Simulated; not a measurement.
Coherent X-ray form factor from a spherical all-electron density. All-electron calculation, scalar-relativistic Kohn-Sham, SCAN, spin-polarised, spherical densities, finite nucleus; meta-GGA in the generalised Kohn-Sham scheme; Fermi nuclear charge, rms radius of each element as measured or else 0.836 A^(1/3) + 0.57 fm. Program: a radial shooting solver on a logarithmic mesh with Libxc functionals.

sin(theta)/lambda (1/angstrom)  f0 (electrons)
0.05                                    61.911
0.1                                     61.645
0.15                                    61.206
0.2                                     60.600
0.25                                    59.835
0.3                                     58.922
0.4                                     56.698
0.5                                     54.038
0.6                                     51.062
0.8                                     44.642
1                                       38.276
1.25                                    31.236
1.5                                     25.639
2                                       18.528

The species is in the configuration that NIST lists as its ground one. Which atom or ion scatters so?

Answer. The curium ion Cm34+, [Kr] 4d10 4f14 5s2. Extrapolating in s^2 from the first two rows gives f0(0) = 62.0, near the electron count 62; among species with that count, the fall with angle is slower the higher Z, and the table is that of Z = 96; from so few rows the species is fixed only to a neighbour or two.

Run time: the run behind this took 0.23 s (wall time) on one thread (processor not recorded).
